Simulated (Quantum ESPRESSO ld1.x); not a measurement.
The numbers below are computed, except where a source is named.
Species: U37+. Configuration: [Kr] 4d10 4f9.

Level of theory: Dirac Kohn-Sham, PBEsol, spin-unpolarised, spherical densities, point nucleus; open shells fill j = l - 1/2 first (ld1.x of Quantum ESPRESSO 7.5).

Energy parts (hartree):
total: -27336.45
kinetic: 33685.65
electron-nucleus: -67931.63
Hartree: 7327.61
exchange-correlation: -418.08

Orbitals (lengths in bohr, moments of r in powers of bohr; <r^-3> diverges for s and p1/2; r(90%) holds 90 % of the orbital's charge):
orbital  occ.  eigenvalue (hartree)  r(90%)      <r^2>  <r^-3>  <1/r>
1s1/2       2              -4305.20  0.0253  0.0002614       -  123.0
2s1/2       2              -843.910  0.0894   0.003851       -  31.09
2p1/2       2              -815.464  0.0774   0.002655       -  30.97
2p3/2       4              -674.686  0.0910   0.003819   35350  22.79
3s1/2       2              -248.845   0.217    0.02479       -  11.34
3p1/2       2              -236.008   0.209    0.02227       -  11.22
3p3/2       4              -203.360   0.234    0.02829    8834  9.066
3d3/2       4              -183.196   0.209    0.02120    1572  8.965
3d5/2       6              -176.558   0.216    0.02279    1210  8.530
4s1/2       2              -96.3398   0.445     0.1096       -  5.005
4p1/2       2              -90.5549   0.446     0.1084       -  4.902
4p3/2       4              -81.3635   0.489     0.1316    2545  4.170
4d3/2       4              -72.2234   0.489     0.1270   435.7  4.020
4d5/2       6              -70.4541   0.501     0.1337   328.9  3.872
4f5/2       6              -58.7340   0.482     0.1165   85.67  3.661
4f7/2       3              -58.2327   0.487     0.1193   80.57  3.607
5s1/2       0              -49.5720   0.800     0.3693       -  2.594
5p1/2       0              -46.9767   0.815     0.3804       -  2.526
5p3/2       0              -43.6732   0.875     0.4398   943.2  2.255

The highest occupied level is 4f7/2 at -1584.6 eV. Summed over all electrons, <r^2> = 3.787 bohr^2, which gives a Langevin (diamagnetic) susceptibility term of -3 x 10^-6 cm^3/mol. For comparison, the ionisation energy in NIST's Atomic Spectra Database is 1590 eV (theoretical). In exact Kohn-Sham theory the highest level is minus the ionisation energy; the functional's error, spin-orbit coupling or QED terms that a run lacks, the filling of open shells and the uncertainty of a tabulated value can all part the two.

Beside tabulated values, note that spin-unpolarised runs miss the spin-polarisation part of the exchange energy of open shells.

The run behind this needed 0.92 s of wall time on one thread (processor not recorded).
